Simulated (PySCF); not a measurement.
Several orderings of computed values.

All species are isolated and taken at one optimised geometry, non-relativistic unless stated. Electronic properties by PySCF.

The conformers computed, where there is a choice (atom-mapped SMILES and torsion angles):
- `[CH3:1][CH2:2][C@@H:3]1[CH2:4][CH2:5][C@@H:6]1[C:7](=[O:8])[F:9]`: C1–C2–C3–C4 -74°, C5–C6–C7–O8 152°
- `[CH3:1][S:2][c:3]1[cH:4][p:5][cH:6][c:7]([S:8][CH3:9])[n:10]1`: C1–S2–C3–C4 180°, C6–C7–S8–C9 180°
- `[CH2:1]=[C:2]([CH2:3][CH3:4])[C@@H:5]1[NH:6][CH2:7][C@@H:8]1[F:9]`: C1–C2–C3–C4 -98°, C1–C2–C5–N6 13°
- `[F:1][c:2]1[cH:3][cH:4][cH:5][cH:6][c:7]1-[n:8]1[cH:9][cH:10][cH:11][n:12]1`: C6–C7–N8–C9 174°
- `[CH3:1][O:2]/[CH:3]=[CH:4]\[CH2:5]/[C:6]([CH3:7])=[CH:8]\[F:9]`: C1–O2–C3–C4 172°, C3–C4–C5–C6 107°, C4–C5–C6–C7 -63°
- `[CH3:1][C:2]#[C:3][C@@H:4]1[CH2:5][C@@H:6]([S@@:7]([CH3:8])=[O:9])[S:10]1`: C5–C6–S7–C8 177°

The conformers of `CC(=O)O[C@@H]1[SiH2][SiH2][SiH2]C1=O`, `C[C@]1(CF)CCCC1=O` and `OC[C@@H]1C=CCC[C@@H]1F` aren't listed.

Question: Rank by HOMO–LUMO gap, lowest first (PBE0/pcSseg-1 at GFN2-xTB geometries).
A. `CC(=O)O[C@@H]1[SiH2][SiH2][SiH2]C1=O`
B. `C[C@@]1(CF)C(=O)CCC1`
C. `CSC1=CP=CC(SC)=N1`
D. `OC[C@@H]1C=CCC[C@@H]1F`
E. `O=C(F)[C@H]1CC[C@H]1CC`

Answer: C (4.30 eV), A (5.19 eV), B (6.48 eV), D (7.63 eV), E (8.06 eV).

Question: Rank by HOMO energy, highest first (PBE0/pcSseg-1 at GFN2-xTB geometries).
A. `c1cc(c(cc1)F)-n1nccc1`
B. `CC(O[C@@H]1[SiH2][SiH2][SiH2]C1=O)=O`
C. `CC[C@@H]1CC[C@@H]1C(=O)F`
D. `C=C(CC)[C@@H]1NC[C@@H]1F`
E. `S(C)c1cpcc(SC)n1`

Answer: E (-6.33 eV), D (-6.65 eV), A (-6.75 eV), B (-6.89 eV), C (-8.48 eV).

By how much do the two ends of that ranking differ?

By 2.15 eV, between `CSc1cpcc(SC)n1` and `CC[C@@H]1CC[C@@H]1C(=O)F`.

Question: Rank by smallest rotational constant, highest first (GFN2-xTB).
A. `CO/C=C\C/C(C)=C\F`
B. `CC[C@H]1[C@H](CC1)C(=O)F`
C. `c1c(-n2nccc2)c(ccc1)F`
D. `CSc1cpcc(SC)n1`
E. `C#CN=C=S`

Answer: E (1.550 GHz), B (1.023 GHz), A (0.632 GHz), C (0.542 GHz), D (0.437 GHz).

Give the two extremes of that set in cm⁻¹.

`CSc1cpcc(SC)n1`: 0.0146 cm⁻¹; `C#CN=C=S`: 0.0517 cm⁻¹.

Question: Rank by dipole moment, highest first (PBE0/pcSseg-1 at GFN2-xTB geometries).
A. `CSC1=CP=CC(SC)=N1`
B. `C=C(CC)[C@@H]1NC[C@@H]1F`
C. `Fc1ccccc1-n1cccn1`
D. `CC#C[C@@H]1C[C@@H]([S@@](C)=O)S1`
E. `CC[C@@H]1CC[C@@H]1C(=O)F`
F. `C#CN=C=S`

Answer: E (3.30 D), D (3.12 D), A (2.00 D), F (1.24 D), C (0.93 D), B (0.57 D).

Give the two extremes of that set in atomic units.

`C=C(CC)[C@@H]1NC[C@@H]1F`: 0.22 au; `CC[C@@H]1CC[C@@H]1C(=O)F`: 1.30 au.

Run times: 10 timed runs behind this (PBE0/pcSseg-1 NMR shielding; inputs of 6 to 21 atoms) needed 5.4 s to 1.7 min of wall time each (median 53 s), on one thread of various Arm Neoverse and Intel Xeon processors (where recorded). Some hosts were shared with other jobs.
